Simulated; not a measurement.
Reactions of GaH$_{5}$SeSi, SMILES `[SiH3][Se][GaH2]`.

Gas-phase electronic energies from the program, PBE0-D4/def2-TZVP geometries. CCSD(T)/CBS is the MP2 limit (def2-TZVPP, def2-QZVPP) plus CCSD(T) − MP2 in def2-TZVPP, frozen cores. This one scheme is used for every species, atoms too. For atomizations the MP2-based limit and the directly extrapolated one differ by several kJ/mol either way, and by 10 to 25 for some Ge, Se and Sn compounds, so smaller differences from it don't rank the levels. No spin–orbit coupling; open shells (•) take unrestricted orbitals. Spin–orbit coupling would lower the free atoms: a little for Si; clearly for Ga, Se. Bonds to Ga, Sc, Se are less sure, by a few kJ/mol each and by 10 to 20 or more in all where they break to atoms, as the def2 sets lack core-valence functions. Scalar relativity is left out up to krypton. One conformer a species, not always the lowest. Close contacts that the SMILES don't draw, and that count in the energies: Ga···O 2.10 Å in `[CH3][Al]([OH])[Se][GaH2]`.

Q: Order these by ΔE at CCSD(T)/CBS, lowest first. (Best estimate.)
A. `[SiH3][Se][GaH2]` + `[CH3][AlH][OH]` → `[CH3][Al]([OH])[Se][GaH2]` + SiH₄
B. `[SiH3][Se][GaH2]` + `[NH2][Sc]([NH2])[OH]` → `[NH2][Sc]([NH2])[O][SiH3]` + `[GaH2][SeH]`
C. `[SiH3][Se][GaH2]` + `C[SiH2][AlH][AlH2]` → `C[SiH2][AlH][GaH2]` + `[AlH2][Se][SiH3]`
D. `[SiH3][Se][GaH2]` + `N[SiH2]C(F)F` → `N[SiH2][Se][SiH3]` + `F[CH](F)[GaH2]`
E. `[SiH3][Se][GaH2]` → Ga• + 5 H• + Se• + Si•
F. `[SiH3][Se][GaH2]` + `N[SiH2][SeH]` → `N[SiH2][Se][SiH3]` + `[GaH2][SeH]`
G. `[SiH3][Se][GaH2]` + `FCS` → `FC[S][GaH2]` + `[SiH3][SeH]`
H. `[SiH3][Se][GaH2]` + `C[SeH]` → `C[Se][Se][SiH3]` + `[GaH3]`

A: A (-24.0 kcal/mol), B (-11.8 kcal/mol), C (-7.9 kcal/mol), F (-0.6 kcal/mol), G (+5.5 kcal/mol), D (+14.5 kcal/mol), H (+25.9 kcal/mol), E (+507.4 kcal/mol).

Largest T1 diagnostic: 0.015, for `[NH2][Sc]([NH2])[OH]`.

Wall-clock times of runs on species here (4 to 12 atoms): PBE0-D4/def2-TZVPP single point (20 runs), 0.45 to 7 s each on 2 to 4 threads, plus one NVIDIA H100 GPU for one of the runs; PBE0-D4/def2-TZVP vibrational analysis (19 runs), 9 s to 3.7 min each on 2 to 4 threads, plus one NVIDIA H100 GPU for one of the runs. They ran on various AMD EPYC, Arm Neoverse and Intel Xeon processors (where recorded). Some hosts and some GPUs were shared, so the times are rough. The program was a development build.
